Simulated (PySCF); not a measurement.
Trends in electronic spectra. Level of theory: TDDFT CAM-B3LYP/def2-SVPD, vertical, gas phase, core orbitals frozen in the response in PySCF 2.14.0, density-fitted response routines. Geometries: GFN2-xTB; one conformer of each isolated species. Triplets are in the Tamm–Dancoff approximation. 'Strongest' means the level of largest summed f among the lowest 8 singlets; it needn't be the same kind of state in each. Ions are computed without counter-ions or solvent.

Problem. Rank by computed LUMO energy, lowest first.
A. `CN1CCN(C)C1=O`
B. `Cc1nnc(C(F)(F)F)o1`
C. `C1CSCC[PH2+]1`
D. `CCO[C@@H](F)CC=O`
E. `CP(C)(C)=S`
F. `COC[C@H](C)C(=O)F`
G. `CC[C@H]1C[PH2+]1`
H. `O=S1OCCO1`

Solution. G (-4.78 eV), C (-3.48 eV), B (-0.30 eV), D (0.18 eV), H (0.49 eV), F (0.69 eV), E (0.88 eV), A (1.13 eV).

```json
{"SMILES": "CC[C@H]1C[PH2+]1", "LUMO (eV)": "-4.78", "f (S1)": "0.032", "f (strongest)": "0.14", "T1 (eV)": "5.66", "first f ≥ 0.01 (nm)": "175", "S1 mainly": "H→L (63%)"}
{"SMILES": "C1CSCC[PH2+]1", "LUMO (eV)": "-3.48", "f (S1)": "0.001", "f (strongest)": "0.05", "T1 (eV)": "5.15", "first f ≥ 0.01 (nm)": "182", "S1 mainly": "H→L+4 (82%)"}
{"SMILES": "Cc1nnc(C(F)(F)F)o1", "LUMO (eV)": "-0.30", "f (S1)": "0.001", "f (strongest)": "0.28", "T1 (eV)": "4.43", "first f ≥ 0.01 (nm)": "189", "S1 mainly": "H→L (98%)"}
{"SMILES": "CCO[C@@H](F)CC=O", "LUMO (eV)": "0.18", "f (S1)": "0.000", "f (strongest)": "0.06", "T1 (eV)": "3.63", "first f ≥ 0.01 (nm)": "163", "S1 mainly": "H→L (97%)"}
{"SMILES": "O=S1OCCO1", "LUMO (eV)": "0.49", "f (S1)": "0.026", "f (strongest)": "0.05", "T1 (eV)": "4.95", "first f ≥ 0.01 (nm)": "204", "S1 mainly": "H→L (90%)"}
{"SMILES": "COC[C@H](C)C(=O)F", "LUMO (eV)": "0.69", "f (S1)": "0.002", "f (strongest)": "0.03", "T1 (eV)": "5.54", "first f ≥ 0.01 (nm)": "168", "S1 mainly": "H-1→L (86%)"}
{"SMILES": "CP(C)(C)=S", "LUMO (eV)": "0.88", "f (S1)": "0.073", "f (strongest)": "0.15", "T1 (eV)": "5.59", "first f ≥ 0.01 (nm)": "207", "S1 mainly": "H-1/H→L (≥83%)"}
{"SMILES": "CN1CCN(C)C1=O", "LUMO (eV)": "1.13", "f (S1)": "0.000", "f (strongest)": "0.12", "T1 (eV)": "5.95", "first f ≥ 0.01 (nm)": "188", "S1 mainly": "H→L (90%)"}
```

H and L stand for HOMO and LUMO. A slash joins orbitals within 0.01 eV of each other, whose weights are summed (≥ marks a lower bound).

Time and hardware: 8 timed runs behind this (TDDFT CAM-B3LYP/def2-SVPD; inputs of 10 to 18 atoms) took 22 to 79 s of wall time each (median 57 s), on one thread of Arm Neoverse V1 or Arm Neoverse V2 (where recorded). Some hosts were shared, so the times are rough.
